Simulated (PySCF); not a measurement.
## ¹⁹F chemical shifts

[PySCF: geometry: GFN2-xTB; shielding tensors at PBE0/pcSseg-1 (GIAO); one averaged value for each set of equivalent atoms; no relativistic terms; isolated molecule; one computed conformer]

Shieldings were converted by a linear fit to measured shifts: ¹⁹F (scatter 6.0 ppm rms, 7.0 ppm with the 5 outliers that the fit left out vs CFCl3, solution or neat liquid, with a term for F on sp3 carbon). Occasional misses reach two or three times the rms, and more in compound classes unlike the fitted ones.

**Question.** Give the ¹⁹F shifts of `O=C(C1CCOCC1)C(F)(F)F`, `C/C(CC#N)=C(\F)CF`, `FC(F)(F)[C@@]1(F)C[C@@H]1[SiH3]`, `N#C[C@@H]1C[C@@H](F)C[C@H]1F`.

**Answer.** 
```tsv
compound	environment	δ (ppm)
O=C(C1CCOCC1)C(F)(F)F	fluorine of a CF3 group (×3)	-73.7
[CH3:1]/[C:2]([CH2:3][C:4]#[N:5])=[C:6](\[F:7])[CH2:8][F:9]	F7: vinylic fluorine	-101.3
[CH3:1]/[C:2]([CH2:3][C:4]#[N:5])=[C:6](\[F:7])[CH2:8][F:9]	F9: fluorine on an sp3 carbon	-224.0
[F:1][C:2]([F:3])([F:4])[C@@:5]1([F:6])[CH2:7][C@@H:8]1[SiH3:9]	F1/3/4: fluorine of a CF3 group (×3)	-75.7
[F:1][C:2]([F:3])([F:4])[C@@:5]1([F:6])[CH2:7][C@@H:8]1[SiH3:9]	F6: fluorine on an sp3 carbon	-207.1
[N:1]#[C:2][C@@H:3]1[CH2:4][C@@H:5]([F:6])[CH2:7][C@H:8]1[F:9]	F9: fluorine on an sp3 carbon	-167.4
[N:1]#[C:2][C@@H:3]1[CH2:4][C@@H:5]([F:6])[CH2:7][C@H:8]1[F:9]	F6: fluorine on an sp3 carbon	-168.4
```

**Question.** Order these by ¹⁹F shift, lowest first.
A. C=CC[C@@]1(F)CCCCS1
B. Cc1ccn(CC(F)(F)F)n1
C. Cc1[pH]cc(F)c1[SiH3]
D. OCC1=C(O[SiH2]O)[C@H]1F
E. [H]/N=C1\C=C(C(F)F)CC1

**Answer.** A (-151.2 ppm, fluorine on an sp3 carbon), D (-141.7 ppm, fluorine on an sp3 carbon), E (-115.5 ppm, fluorine of a CF2 group), C (-92.4 ppm, fluorine on an unsaturated ring), B (-73.9 ppm, fluorine of a CF3 group).

Cost: 9 timed runs behind this (PBE0/pcSseg-1 NMR shielding; inputs of 15 to 23 atoms) needed 23 s to 1.9 min of wall time each (median 50 s), on one thread of Arm Neoverse V1 or Arm Neoverse V2 (where recorded). Some hosts were shared with other jobs.
